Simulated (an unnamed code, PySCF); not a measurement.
This PySCF input computes a CCSD(T)/cc-pVDZ energy:

```python
from pyscf import gto, scf, mp, cc as ccmod

mol = gto.M(
    atom='''
    C    -0.01841796   -0.01463781   -0.58537806
    O     0.13896265    0.04111335    0.57449014
    H    -1.00119339   -0.24107996   -1.08365280
    ''',
    basis='cc-pvdz',
    charge=0,
    spin=1,
    verbose=4,
)

mf = scf.UHF(mol)
mf.conv_tol = 1e-10
mf.max_cycle = 100
mf.kernel()
mo, _, stable, _ = mf.stability(return_status=True)
if not stable:
    mf.kernel(mf.make_rdm1(mo, mf.mo_occ))
mp2 = mp.MP2(mf, frozen=2).run()
cc = ccmod.CCSD(mf, frozen=2)
cc.max_cycle = 100
cc.kernel()
et = cc.ccsd_t()
print(f'E(CCSD(T)) = {cc.e_tot + et:.9f}')
```

Q: Write the same calculation for the unnamed code and say what it gives.

A: 
Unnamed-code input:
```yaml
crystal:
  periodic: [false, false, false]
  atoms:
    - {symbol: C, position_ang: [-0.01841796, -0.01463781, -0.58537806]}
    - {symbol: O, position_ang: [0.13896265, 0.04111335, 0.57449014]}
    - {symbol: H, position_ang: [-1.00119339, -0.24107996, -1.08365280]}
basis:
  gaussian:
    orbitals: cc-pVDZ
magnetization: {spin_polarized: true, initial_magnetization: 1}
correlation: {method: ccsd_t, electrons: outside_noble_gas}
```
It gives -113.57564 Eh, and PySCF -113.57564 Eh, a difference of 0.00 mEh, from the treatment of integrals.
